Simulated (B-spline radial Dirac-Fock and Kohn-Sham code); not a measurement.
**Radiative decay of the L3 hole in Ra**

System: neutral radium in the configuration [Rn] 7s2.

Input file task.json (cfg lists n, l and occupation; rrms is the nuclear radius in fm):

```json
{"items": [{
  "Z": 88,
  "q": 0,
  "cfg": [[1, 0, 2], [2, 0, 2], [2, 1, 6], [3, 0, 2], [3, 1, 6], [3, 2, 10], [4, 0, 2], [4, 1, 6], [4, 2, 10], [4, 3, 14], [5, 0, 2], [5, 1, 6], [5, 2, 10], [6, 0, 2], [6, 1, 6], [7, 0, 2]],
  "A": 226,
  "rrms": 5.7211,
  "do": ["binding", "quiet", "decay"],
  "holes": ["K", "L1", "L2", "L3", "M1", "M2", "M3", "M4", "M5", "N1", "N2", "N3", "N4", "N5", "N6", "N7"]
}]}
```

Launch: `python xray_run.py task.json out`

Method: a relativistic independent-particle model: LDA orbitals of the hole state, radiative multipoles to third order, Auger rates from the Coulomb interaction with a continuum orbital, Dirac-Fock energies. Computed with a radial finite-basis atomic code.

| line | multipole | energy (eV) | rate (s⁻¹) | share (%) | tabulated share (%) |
| --- | --- | --- | --- | --- | --- |
| Lℓ | E1 | 10615.0 | 1.89e+14 | 4.30 | 4.40 |
| L3-M2 | E2 | 10954.4 | 2.36e+12 | 0.0536 | – |
| L3-M3 | E2 | 11652.8 | 2.13e+12 | 0.0485 | – |
| Lα2 | E1 | 12194.1 | 3.42e+14 | 7.78 | 7.75 |
| Lα1 | E1 | 12336.8 | 3.01e+15 | 68.4 | 68.2 |
| Lβ6 | E1 | 14229.1 | 4.81e+13 | 1.09 | 1.11 |
| Lβ15 | E1 | 14803.1 | 6.63e+13 | 1.51 | 1.52 |
| Lβ2 | E1 | 14836.4 | 6.05e+14 | 13.7 | 13.9 |
| L3-N7 | E2 | 15165.4 | 4.06e+12 | 0.0923 | – |
| Lβ7 | E1 | 15187.1 | 1.17e+13 | 0.266 | 0.267 |
| L3-O4 | E1 | 15372.0 | 1.14e+13 | 0.260 | – |
| Lβ5 | E1 | 15377.6 | 1.04e+14 | 2.36 | – |
| L3-P1 | E1 | 15410.0 | 2.28e+12 | 0.0517 | – |

The listed lines hold 99.9 % of the radiative rate. The radiative width is 2.90 eV in the length form and 2.94 eV in the velocity form; the two differ because the transition energies are not eigenvalue differences of the potential that gave the orbitals. Tabulated shares: Scofield radiative rates as tabulated in xraylib 4.2.
